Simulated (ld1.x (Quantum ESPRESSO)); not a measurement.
# Th (Z = 90): excitation energies, all-electron against TM

```
Element                 : Th (Z = 90)
Generator               : ld1.x (Quantum ESPRESSO) 7.5
Type                    : norm-conserving Troullier–Martins (Kleinman–Bylander form)
Functional              : Wu–Cohen
Relativity              : scalar-relativistic
Frozen core             : [Xe] 4f14 5d10
Valence charge          : 12
Reference configuration : 5f0 6s2 6p6 6d2 7s1 7p0 (charge +1)
Partial waves           : 6s (bound): rc 2.75 bohr; 6p (bound): rc 3.25 bohr; 5f (bound, empty): rc 1.40 bohr; 6d (bound): rc 3.75 bohr
Local potential         : the d channel
Core correction         : a·sin(br)/r model core, default radius (core density twice the valence density)
```

Occupied shells without a wave of their own: 7s. They enter only through the test configuration that unscreens the potential, and ld1.x also counts them in the model core charge.

Energies are relative to the spin-unpolarised reference configuration 5f0 6s2 6p6 6d2 7s1 7p0; without spin polarisation the order of configurations can differ from experiment.

ld1.x takes every shell without a wave as core, so the model core holds the 7s electrons as well and exchange and correlation see them twice. This cancels in the reference configuration, but the file is broken for other ones, and its errors say nothing about a proper core correction.

```
  valence configuration  charge  ΔE all-electron (eV)  error AE − PS (meV)
5f0 6s2 6p6 6d2 7s2 7p0       0                -6.935                +1270
5f0 6s2 6p6 6d2 7s0 7p0      +2                12.174                -2353
5f0 6s2 6p6 6d1 7s0 7p0      +3                30.974                -3176
5f0 6s2 6p6 6d1 7s2 7p1       0                -4.620                +1574
5f0 6s2 6p6 6d2 7s1 7p1       0                -3.603                  +29
5f0 6s2 6p6 6d2 7s0 7p2       0                -0.131                -1566
5f0 6s2 6p6 6d3 7s1 7p0       0                -5.490                  -69
```

Levels in the configuration 5f0 6s2 6p6 6d2 7s0 7p0:

```tsv
level	all-electron (eV)	pseudo (eV)
6s	-58.862	-60.136
6p	-36.184	-37.178
6d	-14.881	-15.615
```

These tests converged, but a pseudo level misses the all-electron one widely, so the file describes the atom poorly there or has found another state: 5f0 6s2 6p6 6d2 7s0 7p0: empty 7s by 3.0 eV (a node warning on the way); 5f0 6s2 6p6 6d1 7s0 7p0: empty 7s by 3.9 eV (a node warning on the way); 5f0 6s2 6p6 6d2 7s1 7p1: 7s by 1.3 eV; 5f0 6s2 6p6 6d3 7s1 7p0: 7s by 1.2 eV.

The potential misses its own reference levels by up to 1.7 eV, so it is not fit for use.

Timing: the calculation behind this took 2.2 s of wall time on one thread (processor not recorded).
